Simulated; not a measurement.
One start relaxed at several levels (unnamed code in def2-TZVP; correlated levels with the program's default frozen cores; the program runs unrestricted): CrH4, multiplicity 3.

```xyz
5

Cr    -0.0123     0.0322    -0.0066
H     -0.0078    -0.0092     1.6819
H      1.6296    -0.0375    -0.5334
H     -0.7903     1.4198    -0.5616
H     -0.8191    -1.4053    -0.5804
```
Charge 0, spin multiplicity 3.

MP2 started from a stationary point reached with r2SCANh/def2-TZVP. Bonds are judged by distance (1.2 times the sum of covalent radii, 1.32 for bridging hydrogen, 1.5 where pieces are held stiffly; atoms across a flat four-ring of two O, N, S or halogen bridges, and doubly bridged s-block atoms, are not joined).

The multiplicity alone is fixed; the levels may sit in different spatial states. CCSD(T) was run as well and is left out as doubtful (T1 = 0.059).

```csv
level,first stationary point,lowering from it (kcal/mol),final structure,point group,Cr–H bonds (Å),lowest mode (cm⁻¹),"rough cost (core-s, shared machine)"
r2SCANh,minimum,0.0,"same bonds, tetrahedral",Td,1.592,543,60
CAM-B3LYP,minimum,0.0,"same bonds, tetrahedral",Td,1.588,526,60
MP2,minimum,0.0,"same bonds, tetrahedral",Td,[?],[?],50 (from a pre-relaxed start)
```

**Question.** Estimate the withheld MP2 entries.

**Answer.** 
- MP2, Cr–H bonds (Å): 1.570
- MP2, lowest mode (cm⁻¹): 616

Only multiplicities 1 and 3 were tried, not the quintet; no singlet that converged ends lower.
r2SCANh, CAM-B3LYP: <S²> is 2.22 against 2.00 for a pure state.
MP2: <S²> of the reference determinant is 2.91 against 2.00 for a pure state, so the energy is that of a mixture of spin states.
MP2: Frozen core orbitals: 5, fewer than the noble-gas cores hold.
